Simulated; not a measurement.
The numbers below are computed, except where a source is named.
Polarisability of the polonium ion Po+, [Hg] 6p3, at imaginary frequency. Level of theory: non-relativistic Kohn-Sham, LB94 model potential, spin-polarised, spherical densities, point nucleus; open shells are filled with parallel spins first (spin-orbit coupling, left out, can overturn this in heavy ions); relativity is left out, which matters for an element this heavy (a radial shooting solver on a logarithmic mesh with Libxc functionals). Response by self-consistent Sternheimer equations with the Hartree and adiabatic LDA kernel.

w (hartree),alpha1(iw) (bohr^3)
0.00266,27.39
0.0143,27.36
0.0360,27.19
0.0697,26.67
0.118,25.43
0.186,23.06
0.280,19.39
0.413,14.82
0.605,10.30
0.892,6.644
1.35,4.066
2.12,2.332
3.59,1.159
6.94,0.4342
17.5,0.1036

Static values: alpha1 = 27.39 bohr^3 (4.059 angstrom^3; uncoupled 46.20).

Run time: the calculation behind this took 1.6 s on one thread (processor not recorded).
